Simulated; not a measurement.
The francium ion Fr3+, 84 electrons, occupied as [Hg] 6p4.

All-electron calculation, scalar-relativistic Kohn-Sham, r2SCAN, spin-polarised, spherical densities, finite nucleus; open shells are filled with parallel spins first (spin-orbit coupling, left out, can overturn this in heavy ions); meta-GGA in the generalised Kohn-Sham scheme; Fermi nuclear charge, rms radius 5.6951 fm. Program: a radial shooting solver on a logarithmic mesh with Libxc functionals.

Energy parts (Ry):
| part | energy |
|---|---|
| total | -48498.4149 |
| kinetic | 55792.2842 |
| electron-nucleus | -121610.0855 |
| Hartree | 18174.4213 |
| exchange-correlation | -855.0350 |

Orbitals (lengths in bohr, moments of r in powers of bohr):
orbital  occ.  eigenvalue (Ry)   <1/r>      <r>
1s up       1        -7456.924   111.3  0.01480
1s down     1        -7456.917   111.3  0.01480
2s up       1        -1368.367   26.23  0.06221
2s down     1        -1368.366   26.23  0.06221
2p up       3        -1157.245   22.50  0.05719
2p down     3        -1157.241   22.50  0.05719
3s up       1        -340.0892   9.713   0.1604
3s down     1        -340.0869   9.713   0.1604
3p up       3        -280.3516   8.648   0.1634
3p down     3        -280.3484   8.648   0.1634
3d up       5        -223.8091   8.063   0.1484
3d down     5        -223.8058   8.063   0.1484
4s up       1        -84.43626   4.206   0.3501
4s down     1        -84.42995   4.206   0.3501
4p up       3        -64.80559   3.751   0.3747
4p down     3        -64.79928   3.751   0.3747
4d up       5        -43.39750   3.381   0.3912
4d down     5        -43.39027   3.381   0.3911
4f up       7        -20.20067   3.018   0.3972
4f down     7        -20.19260   3.018   0.3972
5s up       1        -18.62851   1.833   0.7516
5s down     1        -18.61032   1.832   0.7521
5p up       3        -12.83433   1.586   0.8478
5p down     3        -12.82227   1.585   0.8478
5d up       5         -6.37298   1.275    1.032
5d down     5         -6.35151   1.279    1.027
6s up       1         -4.12946  0.7535    1.724
6s down     1         -3.97929  0.7638    1.709
6p up       3         -2.79870  0.6177    2.065
6p down     1         -2.63068  0.6174    2.073

The highest occupied level is 6p down at -35.792 eV. The spin density at the nucleus is -22.45 e/bohr^3 (1s -2.44, 2s 1.13, 3s 1.62, 4s 1.56, 5s 6.27, 6s -30.59).

Timing: the calculation behind this took 0.35 s of wall time on one thread (processor not recorded).
